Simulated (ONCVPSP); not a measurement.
**How hard is this neodymium ONCV potential?**

ONCVPSP 4.0.1 input, shortened (lines: element, Z, core and valence counts, functional; n l f; lmax; l rc ep ncon nbas qcut; lloc lpopt rc5 dvloc0; l nproj debl; icmod fcfact rcfact), LDA (Perdew-Wang 92), fully relativistic:

```
  Nd 60.00    9    4  -001012      upf
    1    0    2.00
    2    0    2.00
    2    1    6.00
    3    0    2.00
    3    1    6.00
    3    2   10.00
    4    0    2.00
    4    1    6.00
    4    2   10.00
    4    3    4.00
    5    0    2.00
    5    1    6.00
    6    0    1.75
    3
    0    2.85    0.00    4    9    5.10
    1    2.50    0.00    3    7    4.50
    2    2.15    0.09    4    8    3.90
    3    1.60    0.00    3    7   11.10
    4    5    1.20    0.00
    0    2    3.10
    1    1    3.50
    2    2    3.00
    3    2    2.00
    3    4.50    1.35
```

Open shells are filled in proportion to 2j + 1.

In the d channel the program set the typed energies aside and used 0.050, 3.050 Ha (j = l + 1/2; the other j can differ).

**Question.** For each optimised wave give the share of its norm inside rc, the residual kinetic energy above qcut (Ha) and the cutoffs (Ha) for errors of 10, 1, 0.1 and 0.01 mHa per electron.

**Answer.**

```json
{"wave": "5s", "norm inside rc": "0.988", "residual KE": "1.3e-08", "10 mHa": "2.4", "1 mHa": "6.3", "0.1 mHa": "8.3", "0.01 mHa": "10.0"}
{"wave": "6s", "norm inside rc": "0.148", "residual KE": "8.6e-08", "10 mHa": "2.0", "1 mHa": "6.3", "0.1 mHa": "8.6", "0.01 mHa": "10.4"}
{"wave": "5p j=3/2", "norm inside rc": "0.883", "residual KE": "1.5e-06", "10 mHa": "4.2", "1 mHa": "5.5", "0.1 mHa": "6.6", "0.01 mHa": "7.5"}
{"wave": "5p j=1/2", "norm inside rc": "0.913", "residual KE": "4.0e-07", "10 mHa": "4.8", "1 mHa": "6.3", "0.1 mHa": "7.6", "0.01 mHa": "8.7"}
{"wave": "d projector 1 j=5/2", "norm inside rc": "0.071", "residual KE": "5.3e-05", "10 mHa": "3.5", "1 mHa": "5.4", "0.1 mHa": "7.1", "0.01 mHa": "10.4"}
{"wave": "d projector 2 j=5/2", "norm inside rc": "0.156", "residual KE": "7.4e-03", "10 mHa": "7.3", "1 mHa": "8.8", "0.1 mHa": "12.1", "0.01 mHa": "38.0"}
{"wave": "d projector 1 j=3/2", "norm inside rc": "0.289", "residual KE": "2.3e-04", "10 mHa": "4.7", "1 mHa": "6.5", "0.1 mHa": "8.5", "0.01 mHa": "20.1"}
{"wave": "d projector 2 j=3/2", "norm inside rc": "0.159", "residual KE": "9.4e-03", "10 mHa": "7.4", "1 mHa": "8.9", "0.1 mHa": "12.8", "0.01 mHa": "34.6"}
{"wave": "4f j=7/2", "norm inside rc": "0.817", "residual KE": "1.9e-05", "10 mHa": "43.1", "1 mHa": "49.6", "0.1 mHa": "55.0", "0.01 mHa": "130.5"}
{"wave": "f projector 2 j=7/2", "norm inside rc": "0.096", "residual KE": "6.5e-06", "10 mHa": "42.7", "1 mHa": "50.3", "0.1 mHa": "55.8", "0.01 mHa": "60.5"}
{"wave": "4f j=5/2", "norm inside rc": "0.826", "residual KE": "1.3e-05", "10 mHa": "43.0", "1 mHa": "49.5", "0.1 mHa": "54.7", "0.01 mHa": "93.5"}
{"wave": "f projector 2 j=5/2", "norm inside rc": "0.096", "residual KE": "6.5e-06", "10 mHa": "42.7", "1 mHa": "50.3", "0.1 mHa": "55.8", "0.01 mHa": "60.5"}
```

The occupied waves need 50 Ha and 55 Ha for 1 and 0.1 mHa. Note: ghosts flagged at negative energy: s at -63.4 eV, p3/2 at -2.52 eV; no localised positive-energy state flagged. A true bound ghost makes a file unfit for plane-wave use. Tests left out (the all-electron energies of this program are off by 10 to 40 meV for near-neutral 4f atoms).

Cost: the ONCVPSP run behind this took 8.3 s (wall time) on one thread (processor not recorded).
